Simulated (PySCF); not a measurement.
Planning a shielding job on `C[S@@](=O)[C@H]1C[C@@H]1S`.

Method: GIAO PBE0/pcSseg-1 NMR shielding, non-relativistic, gas phase (PySCF 2.14.0, density-fitted response routines). Geometry: GFN2-xTB, NEB image 6 of 0 to 8. Work: shieldings, ring-centre shieldings, density fitting. A driver script takes a list of jobs; this job's settings line and coordinates (Å) are shown.

Command:
```bash
OMP_NUM_THREADS=1 python probes_run.py task.json out
```

Input:
```
{"job": {"kind": "nmr", "xc": "PBE0", "basis": "pcSseg-1", "pop": false}, "charge": 0, "multiplicity": 1}
C      2.069100    -0.749500     0.502600
S      1.379500     0.329200    -0.833000
O      1.715000    -0.333700    -2.089600
C     -0.409700    -0.058700    -0.587300
C     -1.018700    -0.465500     0.717000
C     -1.238800     0.915100     0.189700
S     -2.889900     1.370700    -0.377000
H      3.143900    -0.765900     0.355200
H      1.837700    -0.306900     1.464500
H      1.671500    -1.754200     0.417900
H     -0.811100    -0.473600    -1.502600
H     -0.393600    -0.583900     1.587800
H     -1.844700    -1.161000     0.682500
H     -0.732600     1.737200     0.680100
H     -2.481900     2.308700    -1.229900
```

Hardware: one thread, Intel Xeon 6975P-C (x86_64), shared host. PySCF's memory limit was set to 1200 MB.

Question: How large is the basis?

Answer: 173 functions for 72 electrons, with 943 fitting functions; the fitted three-index integrals, 943 × 173 × 174/2 numbers of 8 bytes, come to 110 MiB.

Question: Which is nearest to the wall time?
A. 3.2 min
B. 24 min
C. 24 s

Answer: C. The run took 24 s. The SCF took 14 cycles.

Question: How much memory does it need at the peak?

Answer: About 0.82 GiB. Peak memory is the resident size of the whole Python process, interpreter and libraries included.

Question: At this speed, how long would 100 such jobs take on 96 cores, one job a core?

Answer: 100/96 gives 2 rounds of 24 s, about 48 s of wall time and 0.67 core-hours, if the jobs don't slow each other.

The SCF part of the output:
```
coarse grid: 13640 points
cycle   1  E = -1027.9291818153  dE =  1.237e+00  |g| = 8.885e-01  |ddm| = 3.714e+00
cycle   2  E = -1027.1560090108  dE =  7.732e-01  |g| = 2.111e+00  |ddm| = 4.348e+00
cycle   3  E = -1028.0737928942  dE = -9.178e-01  |g| = 2.247e-01  |ddm| = 3.735e+00
cycle   4  E = -1028.0834590442  dE = -9.666e-03  |g| = 1.179e-01  |ddm| = 3.774e-01
cycle   5  E = -1028.0868096328  dE = -3.351e-03  |g| = 1.869e-02  |ddm| = 1.372e-01
cycle   6  E = -1028.0868942939  dE = -8.466e-05  |g| = 5.654e-03  |ddm| = 2.914e-02
cycle   7  E = -1028.0869007936  dE = -6.500e-06  |g| = 1.984e-03  |ddm| = 8.310e-03
final grid: 122512 points
cycle   8  E = -1028.1445136358  dE = -3.173e-05  |g| = 1.251e-02  |ddm| = 3.494e-02
cycle   9  E = -1028.1444505900  dE =  6.305e-05  |g| = 2.111e-02  |ddm| = 3.496e-02
cycle  10  E = -1028.1445468211  dE = -9.623e-05  |g| = 3.160e-03  |ddm| = 2.607e-02
cycle  11  E = -1028.1445487487  dE = -1.928e-06  |g| = 3.212e-04  |ddm| = 3.300e-03
cycle  12  E = -1028.1445487752  dE = -2.654e-08  |g| = 9.007e-05  |ddm| = 5.714e-04
cycle  13  E = -1028.1445487771  dE = -1.882e-09  |g| = 2.880e-05  |ddm| = 1.303e-04
cycle  14  E = -1028.1445487773  dE = -2.062e-10  |g| = 8.256e-06  |ddm| = 3.761e-05
converged SCF energy = -1028.1445487773
```

On the final grid dE counts from the start density on that grid.

Other jobs ran on the host; a repeat could differ by tens of per cent or more.
